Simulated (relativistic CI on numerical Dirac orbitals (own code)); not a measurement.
# Cf³⁺ (5f9) in a crystal field

Calculated by Dirac-Coulomb-Breit CI, separate exchange-only KLI orbitals for each configuration, model QED (radiative potential, 1s self-energy scaled to tabulated hydrogen-like ionisation energies), valence Slater integrals scaled by 0.7, one configuration in a parametric crystal field (own radial code).

Field parameters in Wybourne normalisation; cubic f-shell fields have B⁴₄ = √(5/14) B⁴₀ and B⁶₄ = −√(7/2) B⁶₀. The field is a parameter set, without covalency.

S and J are read from ⟨S²⟩ = S(S + 1) and ⟨J²⟩ = J(J + 1) of each level; they are not fictitious spins.

Oh, B40 = 6030, B60 = 1850 cm⁻¹, the lowest 10 levels:

```
E (cm⁻¹)  Degeneracy  Irrep     S     J
     0.0           2     Γ6  2.13  7.47
     133           4     Γ8  2.13  7.48
     544           2     Γ7  2.16  7.47
    1139           4     Γ8  2.10  7.44
    1349           4     Γ8  2.12  7.41
    6038           4     Γ8  1.79  4.86
    6590           2     Γ6  1.84  4.96
    7163           4     Γ8  1.91  5.21
    7195           4     Γ8  1.85  5.04
    7221           2     Γ6  1.86  5.16
```

Principal g values of the ground doublet: 6.30, 6.30, 6.30.

Oh, B40 = -6010, B60 = 370 cm⁻¹, the lowest 16 levels:

```csv
E (cm⁻¹),Degeneracy,Irrep,S,J
0.0,4,Γ8,2.13,7.47
265,4,Γ8,2.12,7.45
595,2,Γ7,2.14,7.49
1364,4,Γ8,2.12,7.46
1461,2,Γ6,2.13,7.48
6417,4,Γ8,1.75,4.72
6520,4,Γ8,1.88,5.08
6675,2,Γ7,2.07,5.67
6723,4,Γ8,1.91,5.21
7125,2,Γ6,1.80,4.73
7748,4,Γ8,1.96,5.34
7859,2,Γ6,1.98,5.39
8810,2,Γ6,2.28,6.40
8959,4,Γ8,2.27,6.38
8999,2,Γ7,2.29,6.42
9352,4,Γ8,2.28,6.41
```

The next free-ion level lies 6059 cm⁻¹ above the lowest; the field splits the ground level into components whose J stays near 15/2 as long as their spread is small against that gap.

Levels of this model without a field, named by their leading LS term (the scale mimics covalency, so terms lie below those of the real free ion): 6H°_15/2 0, 4F°_9/2 6059, 6F°_11/2 6586, 6H°_13/2 8278, 4D°_3/2 10974, 6F°_11/2 11806, 6H°_9/2 12958, 6F°_7/2 13335 cm⁻¹.
